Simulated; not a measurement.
CClNSi, SMILES `N#C[Si]Cl` (charge 0, multiplicity 3).

Cartesian coordinates (Å):
SMILES: N#C[Si]Cl
```xyz
4

N     -2.0473    -0.2846    -0.0062
C     -0.9454     0.0766     0.0081
Si     0.7197     0.7555     0.0365
Cl     2.2731    -0.5475    -0.0384
```
Charge 0, spin multiplicity 3 (an excited state; chlorosilylenes have singlet ground states). With two electrons in two orbitals the triplet is a single configuration, so CASSCF here equals ROHF.

Problem. Give the CASSCF energy and the corrected energy for frozen-core SC-NEVPT2@CASSCF(2e,2o)/cc-pVTZ // PBE0-D3(BJ)/def2-TZVP.

Solution. 
```
Property                   Result
-------------------  ------------
CASSCF energy        -840.7785 Ha
corrected energy     -841.3674 Ha
```
